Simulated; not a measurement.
Sg7+, configuration [Rn] 5f13.

All-electron calculation, non-relativistic Kohn-Sham, LDA (Slater exchange, Perdew-Wang correlation), spin-unpolarised, spherical densities, point nucleus; relativity is left out, which matters for an element this heavy. Program: a radial shooting solver on a logarithmic mesh with Libxc functionals.

Energy parts (Ry):
| part | energy |
|---|---|
| total | -71812.6244 |
| kinetic | 71796.0077 |
| electron-nucleus | -169708.6672 |
| Hartree | 27168.6063 |
| exchange-correlation | -1068.5712 |

Orbitals (lengths in bohr, moments of r in powers of bohr):
\begin{tabular}{lrrr}
orbital & occ. & eigenvalue (Ry) & <r^2> \\ \hline
1s & 2 & -9910.597 & 0.0002715 \\
2s & 2 & -1774.939 & 0.004123 \\
2p & 6 & -1725.991 & 0.003015 \\
3s & 2 & -473.7548 & 0.02432 \\
3p & 6 & -448.9559 & 0.02202 \\
3d & 10 & -402.4553 & 0.01644 \\
4s & 2 & -133.7371 & 0.1041 \\
4p & 6 & -121.7015 & 0.1029 \\
4d & 10 & -99.06240 & 0.09864 \\
4f & 14 & -67.22662 & 0.08569 \\
5s & 2 & -35.73737 & 0.4062 \\
5p & 6 & -30.63097 & 0.4313 \\
5d & 10 & -21.42382 & 0.4980 \\
6s & 2 & -10.39023 & 1.783 \\
5f & 13 & -9.97535 & 0.7329 \\
6p & 6 & -8.73559 & 2.070 \\
\end{tabular}

The highest occupied level is 6p at -118.85 eV. Summed over all electrons, <r^2> = 37.28 bohr^2, which gives a Langevin (diamagnetic) susceptibility term of -29.5 x 10^-6 cm^3/mol. Virial ratio -V/T = 2.00023. For comparison, the ionisation energy in NIST's Atomic Spectra Database is 122 eV (theoretical). In exact Kohn-Sham theory the highest level is minus the ionisation energy, but local and semilocal functionals leave it too shallow, through self-interaction and a potential that decays too fast; potentials with the right tail come closer.

Beside tabulated values, note that spin-unpolarised runs miss the spin-polarisation part of the exchange energy of open shells.

Run time: the run behind this took 0.12 s of wall time on one thread (processor not recorded).
